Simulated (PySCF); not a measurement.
Atoms are numbered as in `[O:1]=[N+:2]([O-:3])[CH:4]1[CH2:5][CH2:6][CH2:7][CH2:8]1` (H(Xn): hydrogen on atom n). Ha(C5), Ha(C6), Ha(C7), Ha(C8) are cis to N2 on the ring; Hb(C5), Hb(C6), Hb(C7), Hb(C8) are trans to N2 on the ring.

GIAO shifts from PySCF 2.14 on PBE0-D3(BJ)/def2-SVP geometries (one conformer, non-relativistic, equivalent nuclei averaged), against TMS at the same level and in the same medium; PCM means IEF-PCM chloroform.

Measured (solution, not stated per compound (mostly CDCl3 or CCl4); Pretsch, Buehlmann, Badertscher, Structure Determination of Organic Compounds, 4th ed. (2009)): C4 87.0, C5/C8 32.6, C6/C7 24.8 ppm.

Which unscaled values do PBE0/pcSseg-1, PCM; WP04/pcSseg-1, PCM; wB97X-D/pcSseg-1, PCM give, and how close are they?

Answers


| atoms | measured | PBE0/pcSseg-1, PCM | WP04/pcSseg-1, PCM | wB97X-D/pcSseg-1, PCM |
| --- | --- | --- | --- | --- |
| C4 | 87.0 | 90.8 | 96.0 | 91.5 |
| C5/C8 | 32.6 | 37.1 | 39.9 | 36.7 |
| C6/C7 | 24.8 | 28.9 | 31.3 | 28.5 |

Mean absolute error for 13C: PBE0/pcSseg-1, PCM 4.1, WP04/pcSseg-1, PCM 7.6, wB97X-D/pcSseg-1, PCM 4.1 ppm.

Wall-clock times with 17 atoms in the input: WP04/pcSseg-1 NMR shielding, 21 s; PBE0/pcSseg-1 NMR shielding, 24 s; wB97X-D/pcSseg-1 NMR shielding, 29 s. They ran on one thread of AMD EPYC 7B13. This isn't a like-for-like benchmark. The hosts were shared, so the times are rough.
